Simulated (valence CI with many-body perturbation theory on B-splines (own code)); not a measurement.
Which ion has this spectrum?

A relativistic CI+MBPT calculation for an atom or ion with 72 electrons gives these levels (cm⁻¹):

| J | Parity | E | g |
| --- | --- | --- | --- |
| 0 | even | 0 |  |
| 1 | even | 248426 | 1.50 |
| 4 | even | 280970 | 1.06 |
| 2 | even | 287737 | 1.18 |
| 3 | even | 295107 | 1.10 |
| 2 | even | 518309 | 1.34 |
| 0 | even | 519489 |  |
| 4 | even | 528980 | 1.14 |
| 3 | even | 531537 | 1.20 |
| 5 | even | 543181 | 1.09 |
| 6 | even | 552933 | 1.07 |
| 1 | even | 553625 | 1.04 |
| 3 | even | 560593 | 1.05 |
| 4 | even | 565223 | 1.04 |

The energies are calculated, and their last digits are not significant.

Problem. Which is it?
A. Bh35+
B. Sg34+
C. Mt37+
D. Rg39+

Solution. C. Mt37+, ground level (5d3/2^4) J=0.

The calculation behind this took 2.1 min of wall time on one thread of Arm Neoverse V2. The host was shared with other jobs, which can slow a run.
